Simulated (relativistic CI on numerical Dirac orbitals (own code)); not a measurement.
**What each ingredient does to the levels of Cm LV**

Base calculation: Dirac-Coulomb-Breit CI, KLI orbitals optimised for each configuration, QED by a radiative potential, unscaled Slater integrals.

CI space (outside the closed core [Ar] 3d10): 4s²4p⁶4d⁶, 4s²4p⁶4d⁵4f, 4s²4p⁵4d⁷, 4s²4p⁵4d⁶4f, 4s4p⁶4d⁷, 4s4p⁶4d⁶4f, 4s²4p⁶4d⁵5s, 4s²4p⁶4d⁴4f5s, 4s²4p⁶4d⁵5d, 4s4p⁶4d⁶5s, 4s²4p⁶4d⁵6s, 4p⁶4d⁸, 4p⁵4d⁹, 4p⁵4d⁸4f, 4s²4p⁶4d⁴5s², 4s²4p⁶4d³4f5s², 4s²4p⁵4d⁴4f5s², 4s4p⁶4d⁴4f5s². Double excitations out of closed p, d and f shells are left out; levels of such configurations are missing from the list, as are those of other unlisted configurations, and high levels can miss mixing partners.

The lowest level and the first level of each name with at least 55 % of one term (blank where a level has no safe partner in the second run):

| Level | Base (cm⁻¹) | Shift (cm⁻¹) |
| --- | --- | --- |
| 4s²4p⁶4d⁶ ³F4 | 0 | 0 |
| 4s²4p⁶4d⁶ ³P0 | 140554 | -27 |
| 4s²4p⁶4d⁶ ⁵D3 | 532271 | -1242 |
| 4s²4p⁶4d⁶ ³G5 | 574482 | -1229 |
| 4s²4p⁶4d⁶ ³H6 | 574864 | -1231 |
| 4s²4p⁶4d⁶ ³P1 | 688367 | -1235 |
| 4s²4p⁶4d⁶ ³F3 | 695965 | -1225 |
| 4s²4p⁶4d⁶ ⁵D2 | 1093110 | -2471 |
| 4s²4p⁶4d⁶ ⁵D0 | 1108144 | -2470 |
| 4s²4p⁶4d⁶ ³H5 | 1142458 | -2470 |
| 4s²4p⁶4d⁶ ¹I6 | 1158882 | -2470 |
| 4s²4p⁶4d⁶ ¹S0 | 1458120 | -2457 |
| 4s²4p⁵4d⁷ ³P°0 | 2629246 | +4986 |

At this charge energies of transitions that change n are usually good to better than 1 %, and those within a shell (Δn = 0) to a few per cent.

Q: One thing was changed in a second run, which moved the levels as shown. Which?
A. Breit term removed
B. valence Slater integrals scaled by 0.9
C. configuration mixing switched off
D. QED terms removed
E. one mean potential for all configurations

A: D. QED terms removed. QED shifts follow the density of s (and p1/2) electrons at the nucleus, so configurations move by their count of such electrons; where none moves, the smaller shifts of p3/2 electrons and of j = l + 1/2 against j = l − 1/2 set the pattern.

LS names give the leading component of a level, which can be under half, so a name can repeat, a term be missing and a line seem to break the LS rules.

Of two timed runs behind this, the shorter needed 9.1 s of wall time and the longer 11 s, on one thread of Intel Xeon Platinum 8375C (Ice Lake). The hosts were shared with other jobs, which can slow a run.
